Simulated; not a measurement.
Reaction (cleavage of the Si–Ge bond): `C=[CH][GeH2][SiH3]` + `N=C(O)F` → `O/C(F)=N/[SiH3]` + `C=[CH][GeH3]`

Computed with an electronic-structure code on PBE0-D4/def2-TZVP structures; ΔE is electronic, products minus reactants. CCSD(T)/CBS is the MP2 limit (def2-TZVPP, def2-QZVPP) plus CCSD(T) − MP2 in def2-TZVPP, frozen cores. DFT in def2-TZVPP. For Ge outer-core shells are correlated without core-valence functions, which leaves a few kJ/mol of doubt a bond. Scalar relativity is left out up to krypton. One conformer a species, not always the lowest.

```json
{"species": "`C=[CH][GeH2][SiH3]`", "ωB97X-V energy (Eh)": "-2447.26552"}
{"species": "`N=C(O)F`", "ωB97X-V energy (Eh)": "-269.15441"}
{"species": "`O/C(F)=N/[SiH3]`", "ωB97X-V energy (Eh)": "-559.83199"}
{"species": "`C=[CH][GeH3]`", "ωB97X-V energy (Eh)": "-2156.60058"}
```

Question: Work out ΔE.

Answer: ΔE = (-559.83199) + (-2156.60058) − (-2447.26552) − (-269.15441) = -0.01264 Eh = -0.34 eV. CCSD(T)/CBS gives -0.32 eV.

Largest T1 diagnostic among the species: 0.013.

From PBE to PBE0 (25 % exact exchange), in def2-TZVPP and without D4, ΔE moves by −0.04 eV. In def2-TZVPP, CCSD(T) changes the Hartree–Fock value by +0.19 eV (the triples alone add +0.01 eV) and MP2 changes it by +0.12 eV.

Wall-clock times of runs on species here (6 to 12 atoms): PBE0-D4/def2-TZVPP single point (4 runs), 1.2 to 3.3 s each on 2 to 4 threads; PBE0-D4/def2-TZVP vibrational analysis (3 runs), 36 s to 2.1 min each on 2 threads. They ran on various AMD EPYC, Arm Neoverse and Intel Xeon processors (where recorded). Some hosts were shared with other jobs. The program was a development build.
